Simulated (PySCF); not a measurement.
PySCF input (MN15/def2-TZVPD):

```python
from pyscf import gto, scf, dft

mol = gto.M(
    atom='''
    Mg   -0.00000000   -0.00000000   -0.75868323
    F     0.00000000    0.00000000    1.01157765
    ''',
    basis='def2-tzvpd',
    charge=0,
    spin=1,
    symmetry='C2v',
    verbose=4,
)

mf = dft.UKS(mol, xc='mn15').density_fit(auxbasis='def2-universal-jkfit')
mf.grids.level = 4
mf.conv_tol = 1e-9
mf.max_cycle = 100
mf.max_memory = 1500
mf.kernel()
if not mf.converged:
    mf = mf.newton()
    mf.kernel(mf.make_rdm1())
mf.analyze()
```

Output:

```
PySCF version 2.14.0

[INPUT] verbose = 4
[INPUT] num. atoms = 2
[INPUT] num. electrons = 21
[INPUT] charge = 0
[INPUT] spin (= nelec alpha-beta = 2S) = 1
[INPUT] symmetry C2v subgroup None
[INPUT] Mole.unit = angstrom
[INPUT] Symbol           X                Y                Z      unit          X                Y                Z       unit  Magmom
[INPUT]  1 Mg     0.000000000000   0.000000000000  -0.758683230000 AA    0.000000000000   0.000000000000  -1.433703520000 Bohr   0.0
[INPUT]  2 F      0.000000000000   0.000000000000   1.011577650000 AA    0.000000000000   0.000000000000   1.911604712231 Bohr   0.0

nuclear repulsion = 32.2840206350603
point group symmetry = Coov, use subgroup C2v
symmetry origin: [0.00000000e+00 0.00000000e+00 8.09882616e-09]
symmetry axis x: [1. 0. 0.]
symmetry axis y: [0. 1. 0.]
symmetry axis z: [0. 0. 1.]
num. orbitals of irrep A1 = 34
num. orbitals of irrep A2 = 7
num. orbitals of irrep B1 = 17
num. orbitals of irrep B2 = 17
number of shells = 27
number of NR pGTOs = 111
number of NR cGTOs = 75
basis = def2-tzvpd
ecp = {}

******** <class 'pyscf.df.df_jk.DFSymAdaptedUKS'> ********
method = DFSymAdaptedUKS
initial guess = minao
damping factor = 0
level_shift factor = 0
DIIS = <class 'pyscf.scf.diis.CDIIS'>
diis_start_cycle = 1
diis_space = 8
diis_damp = 0
SCF conv_tol = 1e-09
SCF conv_tol_grad = None
SCF max_cycles = 100
direct_scf = False
number electrons alpha = 11  beta = 10
XC library pyscf.dft.libxc version 7.1.2
    S. Lehtola, C. Steigemann, M. J. T. Oliveira, and M. A. L. Marques,  SoftwareX 7, 1–5 (2018)
XC functionals = mn15
    H. S. Yu, X. He, S. L. Li, and D. G. Truhlar,  Chem. Sci. 7, 5032–5051 (2016)
    H. S. Yu, X. He, S. L. Li, and D. G. Truhlar,  Chem. Sci. 7, 5032–5051 (2016)
radial grids:
    Treutler-Ahlrichs [JCP 102, 346 (1995); DOI:10.1063/1.469408] (M4) radial grids

becke partition: Becke, JCP 88, 2547 (1988); DOI:10.1063/1.454033
pruning grids: <function nwchem_prune>
grids dens level: 4
symmetrized grids: C2v
atomic radii adjust function: <function treutler_atomic_radii_adjust>
small_rho_cutoff = 0
Freeze 0 electrons in irreps []
    21 free electrons in irreps A1 A2 B1 B2
Set gradient conv threshold to 3.16228e-05
[...]
beta  HOMO (B1) = -0.385619627731201  LUMO (A1) = -0.0454775437044077
  HOMO = -0.210873889225  LUMO = -0.0454775437044  gap/eV = 4.50066
Extra cycle  E= -299.82790978186  delta_E= -1.48e-12  |g|= 1.65e-06  |ddm|= 4.64e-06
converged SCF energy = -299.82790978186  <S^2> = 0.75073672  2S+1 = 2.0007366
**** SCF Summaries ****
Total Energy =                        -299.827909781859717
Nuclear Repulsion Energy =              32.284020635060294
One-electron Energy =                 -484.203038634125335
Two-electron Energy =                  152.091108217205317
Two-electron Coulomb Energy =          178.902662174670866
DFT Exchange-Correlation Energy =      -26.811553957465549
HOMO-LUMO gap [eV] =                     4.500663804261583
Wave-function symmetry = A1
alpha occupancy for each irrep:     A1   A2   B1   B2
                                     7    0    2    2
beta  occupancy for each irrep:     A1   A2   B1   B2
                                     6    0    2    2
**** MO energy ****
alpha MO #1 (A1 #1), energy= -46.1960055276318 occ= 1
alpha MO #2 (A1 #2), energy= -24.1712273844486 occ= 1
alpha MO #3 (A1 #3), energy= -3.09131228131587 occ= 1
alpha MO #4 (B1 #1), energy= -1.93802895993349 occ= 1
alpha MO #5 (B2 #1), energy= -1.93802895993349 occ= 1
alpha MO #6 (A1 #4), energy= -1.93427955589773 occ= 1
alpha MO #7 (A1 #5), energy= -1.08976699199293 occ= 1
alpha MO #8 (A1 #6), energy= -0.414776199262505 occ= 1
alpha MO #9 (B1 #2), energy= -0.386572584482359 occ= 1
alpha MO #10 (B2 #2), energy= -0.38657258448236 occ= 1
alpha MO #11 (A1 #7), energy= -0.210873889225127 occ= 1
alpha MO #12 (B1 #3), energy= -0.0222558370701169 occ= 0
alpha MO #13 (B2 #3), energy= -0.0222558370701169 occ= 0
alpha MO #14 (A1 #8), energy= 0.0197127179093357 occ= 0
alpha MO #15 (A1 #9), energy= 0.0684093981666791 occ= 0
alpha MO #16 (B1 #4), energy= 0.0880850610363528 occ= 0
alpha MO #17 (B2 #4), energy= 0.0880850610363533 occ= 0
alpha MO #18 (A1 #10), energy= 0.125168071947849 occ= 0
alpha MO #19 (A2 #1), energy= 0.129157721362679 occ= 0
alpha MO #20 (A1 #11), energy= 0.129157728809057 occ= 0
alpha MO #21 (B1 #5), energy= 0.171918172458383 occ= 0
alpha MO #22 (B2 #5), energy= 0.171918172458385 occ= 0
alpha MO #23 (A1 #12), energy= 0.181368062508952 occ= 0
alpha MO #24 (B1 #6), energy= 0.237067866434258 occ= 0
alpha MO #25 (B2 #6), energy= 0.237067866434259 occ= 0
alpha MO #26 (A1 #13), energy= 0.252254722253376 occ= 0
alpha MO #27 (A1 #14), energy= 0.321535017549429 occ= 0
alpha MO #28 (B1 #7), energy= 0.33929001399058 occ= 0
alpha MO #29 (B2 #7), energy= 0.33929001399058 occ= 0
alpha MO #30 (A1 #15), energy= 0.432885641381375 occ= 0
alpha MO #31 (A1 #16), energy= 0.555549980960656 occ= 0
alpha MO #32 (A2 #2), energy= 0.555550004422656 occ= 0
alpha MO #33 (B1 #8), energy= 0.578296562675601 occ= 0
alpha MO #34 (B2 #8), energy= 0.5782965626756 occ= 0
alpha MO #35 (A1 #17), energy= 0.61981129220829 occ= 0
alpha MO #36 (A2 #3), energy= 0.619811350703781 occ= 0
alpha MO #37 (A1 #18), energy= 0.676460091105007 occ= 0
alpha MO #38 (B1 #9), energy= 0.77134638237896 occ= 0
alpha MO #39 (B2 #9), energy= 0.771346382378959 occ= 0
alpha MO #40 (A1 #19), energy= 0.806601917659819 occ= 0
alpha MO #41 (B1 #10), energy= 0.926633230036381 occ= 0
alpha MO #42 (B2 #10), energy= 0.926633230036378 occ= 0
alpha MO #43 (A1 #20), energy= 1.18671015130974 occ= 0
alpha MO #44 (A1 #21), energy= 1.19872054688909 occ= 0
alpha MO #45 (A1 #22), energy= 1.76068368017368 occ= 0
alpha MO #46 (B1 #11), energy= 1.82362228479964 occ= 0
alpha MO #47 (B2 #11), energy= 1.82362228479963 occ= 0
alpha MO #48 (A2 #4), energy= 2.34365504761969 occ= 0
alpha MO #49 (A1 #23), energy= 2.34366846899107 occ= 0
alpha MO #50 (B1 #12), energy= 2.37984122189798 occ= 0
alpha MO #51 (B2 #12), energy= 2.37984122189798 occ= 0
alpha MO #52 (A1 #24), energy= 2.56007894487791 occ= 0
alpha MO #53 (B1 #13), energy= 3.35991245329103 occ= 0
alpha MO #54 (B2 #13), energy= 3.35991245329102 occ= 0
alpha MO #55 (A1 #25), energy= 3.56499789515071 occ= 0
alpha MO #56 (A1 #26), energy= 4.09064250039533 occ= 0
alpha MO #57 (A1 #27), energy= 4.75879844861937 occ= 0
alpha MO #58 (A1 #28), energy= 6.3955222216977 occ= 0
alpha MO #59 (A2 #5), energy= 6.39552233702296 occ= 0
alpha MO #60 (B1 #14), energy= 6.42252484929438 occ= 0
alpha MO #61 (B2 #14), energy= 6.42252484929437 occ= 0
alpha MO #62 (A1 #29), energy= 6.48580924175938 occ= 0
alpha MO #63 (A1 #30), energy= 6.83630185095419 occ= 0
alpha MO #64 (A2 #6), energy= 6.8363737230968 occ= 0
alpha MO #65 (B1 #15), energy= 6.8459123500724 occ= 0
alpha MO #66 (B2 #15), energy= 6.8459123500724 occ= 0
alpha MO #67 (B1 #16), energy= 6.86732523776339 occ= 0
alpha MO #68 (B2 #16), energy= 6.86732523776338 occ= 0
alpha MO #69 (A1 #31), energy= 6.89915859101258 occ= 0
alpha MO #70 (A2 #7), energy= 8.35468268288125 occ= 0
alpha MO #71 (A1 #32), energy= 8.35477629243442 occ= 0
alpha MO #72 (B1 #17), energy= 8.38325895378367 occ= 0
alpha MO #73 (B2 #17), energy= 8.38325895378366 occ= 0
alpha MO #74 (A1 #33), energy= 8.4845120308443 occ= 0
alpha MO #75 (A1 #34), energy= 54.7735236392054 occ= 0
beta  MO #1 (A1 #1), energy= -46.1955145683119 occ= 1
beta  MO #2 (A1 #2), energy= -24.1700687324264 occ= 1
beta  MO #3 (A1 #3), energy= -3.08718567334626 occ= 1
beta  MO #4 (B1 #1), energy= -1.93542593785906 occ= 1
beta  MO #5 (B2 #1), energy= -1.93542593785906 occ= 1
beta  MO #6 (A1 #4), energy= -1.93094979783204 occ= 1
beta  MO #7 (A1 #5), energy= -1.08735680090007 occ= 1
beta  MO #8 (A1 #6), energy= -0.407725860458363 occ= 1
beta  MO #9 (B1 #2), energy= -0.385619627731201 occ= 1
beta  MO #10 (B2 #2), energy= -0.385619627731203 occ= 1
beta  MO #11 (A1 #7), energy= -0.0454775437044077 occ= 0
beta  MO #12 (B1 #3), energy= 0.04611769024587 occ= 0
beta  MO #13 (B2 #3), energy= 0.0461176902458675 occ= 0
beta  MO #14 (A1 #8), energy= 0.0675903549587982 occ= 0
beta  MO #15 (B1 #4), energy= 0.0990484862198682 occ= 0
beta  MO #16 (B2 #4), energy= 0.0990484862198699 occ= 0
beta  MO #17 (A1 #9), energy= 0.108780412847149 occ= 0
beta  MO #18 (A1 #10), energy= 0.175296912181322 occ= 0
beta  MO #19 (A1 #11), energy= 0.194715220019696 occ= 0
beta  MO #20 (A2 #1), energy= 0.194723281529434 occ= 0
beta  MO #21 (B1 #5), energy= 0.206236661284784 occ= 0
beta  MO #22 (B2 #5), energy= 0.206236661284782 occ= 0
beta  MO #23 (A1 #12), energy= 0.223708188404861 occ= 0
beta  MO #24 (B1 #6), energy= 0.294539889408855 occ= 0
beta  MO #25 (B2 #6), energy= 0.29453988940885 occ= 0
beta  MO #26 (A1 #13), energy= 0.310077285155387 occ= 0
beta  MO #27 (A1 #14), energy= 0.397739866657069 occ= 0
[...]
```
